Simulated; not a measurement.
Reaction (ligand exchange at the Al–C bond): `[CH3][Al]([OH])[SiH3]` + NH₃ → `[NH2][Al]([OH])[SiH3]` + CH₄

Isolated molecules relaxed with PBE0-D4/def2-TZVP; ΔE leaves out vibrations. CCSD(T)/CBS adds triple-zeta CCSD(T) − MP2 to the extrapolated MP2 energy (def2 sets, frozen cores). This one scheme is used for every species. Functionals use def2-TZVPP. B3LYP here is the variant with VWN-RPA as its local correlation; programs differ in this. HSE06 is defined as in plane-wave codes. One conformer a species, not always the lowest.

| level | ΔE (kJ/mol) |
| --- | --- |
| B3LYP | -100.3 |
| HSE06 | -92.8 |

Question: What does CCSD(T)/CBS give? (Best estimate.)

Answer: The calculation gave: -98.1 kJ/mol. The listed levels differ from it by -2.2, 5.3 kJ/mol.

Largest T1 diagnostic among the species: 0.013.

In def2-TZVPP, CCSD(T) changes the Hartree–Fock value by +9.3 kJ/mol (the triples alone add +1.3 kJ/mol) and MP2 changes it by +6.7 kJ/mol. At CCSD(T), def2-SVP lies −4.0 kJ/mol from the extrapolated value and def2-TZVPP +0.0 kJ/mol.

CCSD(T)/CBS has its own doubt, a few kJ/mol and more with outer-core shells, so smaller differences from it don't rank the levels.

Wall times of runs on species here (4 to 11 atoms): PBE0-D4/def2-TZVPP single point (4 runs), 0.25 to 4.1 s each; PBE0-D4/def2-TZVP vibrational analysis (4 runs), 1.7 s to 2.8 min each. They ran on 2 threads of various AMD EPYC, Arm Neoverse and Intel Xeon processors (where recorded). Some hosts were shared with other jobs. The program was a development build.
